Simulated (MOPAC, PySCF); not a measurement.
[Zn(NH2)(N(CH3)2)], neutral singlet in the gas phase. 

Cartesian coordinates (Å):
```xyz
13

Zn     0.0130    -0.0216    -0.0548
N     -1.0904     1.4340    -0.0615
H     -0.9637     2.0531    -0.8732
H     -0.9987     2.0360     0.7675
N      0.9456    -1.5817    -0.1296
C      0.3090    -2.8730    -0.0389
C      2.3822    -1.6433    -0.0263
H      0.6562    -3.5702    -0.8458
H      0.5108    -3.4007     0.9318
H     -0.7936    -2.7904    -0.1393
H      2.7404    -2.0780     0.9456
H      2.8355    -2.2786    -0.8318
H      2.8387    -0.6352    -0.1176
```
Charge 0, spin multiplicity 1.

All levels are single points at this geometry (PBE-D3(BJ)/def2-SVP); Pople sets use spherical d functions. Orbital energies aren't observables, and empty levels follow the basis.

B3LYP/6-31G* (LANL2DZ on Zn) in PySCF gives HOMO (eV) = -5.12.

### Question
Estimate the HOMO (eV) from each of these levels: B3LYP-D3(BJ)/def2-TZVP in PySCF; TPSSh-D3(BJ)/def2-TZVP in PySCF; B3LYP/3-21G in PySCF; BP86/6-31G* (LANL2DZ on Zn) in PySCF; PBE/6-31G* (LANL2DZ on Zn) in PySCF; SVWN5/6-31G* (LANL2DZ on Zn) in PySCF; HF/STO-3G in PySCF; PM3 in MOPAC.

### Answer

```
level                                  HOMO (eV)
-------------------------------------  ---------
B3LYP-D3(BJ)/def2-TZVP in PySCF            -5.52
TPSSh-D3(BJ)/def2-TZVP in PySCF            -5.01
B3LYP/3-21G in PySCF                       -5.00
BP86/6-31G* (LANL2DZ on Zn) in PySCF       -4.17
PBE/6-31G* (LANL2DZ on Zn) in PySCF        -4.05
SVWN5/6-31G* (LANL2DZ on Zn) in PySCF      -4.17
HF/STO-3G in PySCF                         -4.31
PM3 in MOPAC                               -8.48
```
